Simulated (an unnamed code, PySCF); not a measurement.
CBrF$_{2}$, charge +1, singlet, geometry from GFN2-xTB (a state made from the parent by changing its charge). Base run: CASSCF(4,3)/STO-3G run with PySCF.

Input for PySCF:
```python
from pyscf import gto, scf, mcscf
import numpy

mol = gto.Mole()
mol.atom = '''
    F    -1.574804   -0.984391    0.069684
    C    -0.849563    0.042296    0.006770
    F    -1.470768    1.131965   -0.096877
    Br    0.928787   -0.045198    0.005832
'''
mol.basis = 'sto-3g'
mol.charge = 1
mol.spin = 0
mol.verbose = 4
mol.build()

mf = scf.RHF(mol)
mf.kernel()
mc = mcscf.CASSCF(mf, 3, 4)
mc.fix_spin_(ss=0.0)
mc.kernel()
occ = numpy.linalg.eigvalsh(mc.fcisolver.make_rdm1(mc.ci, mc.ncas, mc.nelecas))[::-1]
ss = mc.fcisolver.spin_square(mc.ci, mc.ncas, mc.nelecas)[0]
print('natural occupations', occ.round(4), ' <S^2>', round(ss, 4))
```

Programs used: unnamed code, PySCF; a row that names a program was run with it.

Variants of this job, named by their change:

| change | ΔE vs base (mEh) | natural occupations | <S^2> of the state | outcome |
|---|---|---|---|---|
| base | 0.000 | 1.99 1.98 0.02 | 0.00 | converged |
| state_average = 2 states | 22.764 | - | - | converged |
| conv_tol = 1e-5 | -0.016 | 1.99 1.98 0.02 | 0.00 | converged |
| active space = 4 electrons, 5 orbitals | -20.029 | 1.97 1.97 0.03 0.03 0.00 | 0.00 | converged |
| active space = 2 electrons, 3 orbitals | - | - | - | not converged |
| active space = 10 electrons, 8 orbitals | (withheld) | (withheld) | 0.00 | converged |
| correction = SC-NEVPT2 | -119.4 | 1.99 1.98 0.02 | 0.00 | converged |
| orbitals = fixed (CASCI); correction = SC-NEVPT2 | (withheld) | 2.00 1.99 0.01 | 0.00 | converged |
| code = unnamed; correction = SC-NEVPT2, all electrons | (withheld) | - | - | converged |
| orbitals = fixed (CASCI) | 13.145 | 2.00 1.99 0.01 | 0.00 | converged |
| start = MP2 natural orbitals | -0.259 | 2.00 1.98 0.02 | 0.00 | converged |

Q: Complete the blanks.

A: 
- active space = 10 electrons, 8 orbitals, ΔE vs base (mEh): -71.306
- active space = 10 electrons, 8 orbitals, natural occupations: 2.00 1.98 1.97 1.97 1.96 0.06 0.04 0.03
- orbitals = fixed (CASCI); correction = SC-NEVPT2, ΔE vs base (mEh): -113.6
- code = unnamed; correction = SC-NEVPT2, all electrons, ΔE vs base (mEh): -121.1

Active orbitals are taken around the Fermi level unless the row says otherwise; CASSCF can end in different local minima, and two programs can end on different orbitals. State-averaged rows give the lowest state.
